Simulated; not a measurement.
```xyz
9

O    -1.570    2.553    0.466
C    -0.620    1.958    0.442
Ga    1.090    0.641    0.330
Sn   -0.317   -1.446   -0.438
H     1.496    0.739    1.844
H     1.871    1.448   -0.767
H     0.697   -2.808   -0.653
H    -1.517   -1.895    0.700
H    -1.130   -1.191   -1.924
```

Charge 0, multiplicity 1. Sn: def2 effective core potential. The bonds changed during the relaxation, so this is another structure than the one it started from.

Task: List the PBE0/def2-TZVPP orbital energies in eV (the Gaussian-basis code of the program). (An estimate is asked.)

Result: The calculation gave: Occupied: -10146.94, -1252.84, -1108.99, -1108.93, -1108.91, -526.79, -282.98, -151.08, -139.57, -104.04, -103.86, -103.81, -94.18, -94.17, -94.17, -33.88, -27.96, -27.96, -27.89, -27.82, -27.82, -23.21, -23.04, -23.00, -22.94, -22.90, -17.56, -14.97, -14.72, -14.68, -13.75, -10.70, -9.03, -8.86, -8.48, -7.25. Lowest empty: -2.14, -2.06, -0.25, 0.53, 0.61, 1.05, 1.30, 2.00.
